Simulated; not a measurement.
The structure below was handed to an optimiser as a first guess. Na(OH), multiplicity 1.

```xyz
3

Na    -1.0573    -0.6940    -0.8597
O      0.3036    -0.0207     0.2118
H      0.7537     0.7146     0.6478
```
Charge 0, spin multiplicity 1.

Method: r2SCAN/def2-TZVP, unrestricted.

After 6 energy evaluations the energy has fallen by 7.91 kJ/mol and the intended bonds are there. The end point (C∞v): minimum.

Final geometry:
Bond lengths (Å): Na1–O2 1.934, O2–H3 0.954; angles (°): Na1–O2–H3 179.7.

No other multiplicity that converged ends lower. At the end point <S²> = 0.00. Bonds are judged by distance (1.2 times the sum of covalent radii, 1.32 for bridging hydrogen, 1.5 where pieces are held stiffly; atoms across a flat four-ring of two O, N, S or halogen bridges, and doubly bridged s-block atoms, are not joined).
